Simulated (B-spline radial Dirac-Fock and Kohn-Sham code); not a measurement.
**Core and valence levels of Rn⁷⁹⁺**

System: Rn⁷⁹⁺ in the configuration 1s2 2s2 2p3; nuclear rms radius 5.6915 fm (A = 222).

Model: Dirac-Fock (average of configuration) total-energy differences with a finite nucleus, the Breit interaction including its frequency dependence, and self-energy and vacuum-polarisation corrections. Program: a radial atomic solver. No correlation. Energies are counted from the vacuum level.

All terms are in eV, carry their sign (relaxation lowers the binding energy) and add up to the binding energy; ⟨r⟩ is the mean radius of the orbital in the initial state.

| subshell | −ε (Koopmans) | relaxation | Gaunt | retardation | self-energy | vacuum polarisation | binding energy | ⟨r⟩ (bohr) |
| --- | --- | --- | --- | --- | --- | --- | --- | --- |
| K | 108395.6 | -16.52 | -345.68 | 18.90 | -263.69 | 59.81 | 107848.4 | 0.015 |
| L1 | 26402.0 | -1.69 | -41.14 | 2.98 | -44.05 | 9.46 | 26327.6 | 0.061 |
| L2,3 | 24033.6 | -1.99 | -50.48 | 10.63 | -4.50 | 0.23 | 23987.5 | 0.058 |

For the deepest level, K (1s), the Breit terms make up -0.303 % of the binding energy, QED -0.189 % and orbital relaxation -0.015 %.

Going to the tabulated ground configuration of the next ion removes an electron from L2,3 (2p), computed at 23987.5 eV. NIST lists 22990 ± 140 eV as the ionisation energy of this species (theoretical), -997.47 eV from the computed value. Where a p, d or f shell is open in either ion the computed value averages over both j values and all terms, while the table refers to the lowest levels; that difference holds spin-orbit splitting (largest in heavy or highly charged ions), term energies where several electrons share open shells, and correlation, and it can reach 10 % or more.
